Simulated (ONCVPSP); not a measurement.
Pseudopotential generation for Sn: ONCV, PBE, scalar-relativistic.

The input file (ONCVPSP 4.0.1):

```
# ATOM AND REFERENCE CONFIGURATION
# atsym  z   nc   nv     iexc    psfile
  Sn 50.00    8    2        4      upf
#
#   n    l    f
    1    0    2.00
    2    0    2.00
    2    1    6.00
    3    0    2.00
    3    1    6.00
    3    2   10.00
    4    0    2.00
    4    1    6.00
    4    2   10.00
    5    0    2.00
#
# PSEUDOPOTENTIAL AND OPTIMIZATION
# lmax
    2
#
#   l,   rc,      ep,       ncon, nbas, qcut
    0    1.55    0.00    4    8    3.80
    1    1.30    0.13    4    9    6.90
    2    1.35    0.00    3    6   13.60
#
# LOCAL POTENTIAL
# lloc, lpopt,  rc(5),   dvloc0
    4    5    1.05    6.00
#
# VANDERBILT-KLEINMAN-BYLANDER PROJECTORs
# l, nproj, debl
    0    2    1.60
    1    3    1.60
    2    2    1.40
#
# MODEL CORE CHARGE
# icmod, fcfact, rcfact
    1    0.45    0.00
#
# LOG DERIVATIVE ANALYSIS
# epsh1, epsh2, depsh
   -3.00    5.00    0.02
#
# OUTPUT GRID
# rlmax, drl
    6.00    0.01
#
# TEST CONFIGURATIONS
# ncnf
    4
# nvcnf
#   n    l    f
    3
    4    2   10.00
    5    0    2.00
    5    1    2.00
#
    3
    4    2   10.00
    5    0    2.00
    5    1    1.00
#
    2
    4    2   10.00
    5    0    1.00
#
    3
    4    2    9.00
    5    0    2.00
    5    1    2.00
#
```

Command:

```bash
oncvpsp.x < Sn.dat > Sn.out
```

Resulting log (shortened: citation, most of the input echo, consistency checks and plot data are left out):

```
ONCVPSP  (Optimized Norm-Conservinng Vanderbilt PSeudopotential)
scalar-relativistic version 4.0.1

#   n    l    f        energy (Ha)
    1    0    2.00    -1.0669040E+03
    2    0    2.00    -1.6161072E+02
    2    1    6.00    -1.4514178E+02
    3    0    2.00    -3.1705833E+01
    3    1    6.00    -2.6324328E+01
    3    2   10.00    -1.8041404E+01
    4    0    2.00    -5.5633395E+00
    4    1    6.00    -3.9378037E+00
    4    2   10.00    -1.5878882E+00
    5    0    2.00    -9.5884427E-01

Reference configufation results
  iterations    22
  all-electron total energy (Ha)   -6.17643687D+03

Begin loop to  construct optimized pseudo wave functions
and semi-local pseudopoentials for all angular momenta

   Wellstate for l =  0  n =  7
     eigenvalue =   0.6412
     asymptotic potential =   1.1412
     half-point radius =  4.8240

Calculating optimized projector #   1

 for l=   0

    Fraction of norm inside rc  0.163093
    Optimizing pswf for qcut=   3.81 a_B^-1,  ecut=   7.25 Ha

optimize: ERROR ps0norm > uunorm, code will stop
```

The run stopped because the continuity conditions at rc already need more norm inside rc than the all-electron wave has, so norm conservation cannot be met.

The run took about 0.24 s on one core of a shared server CPU.
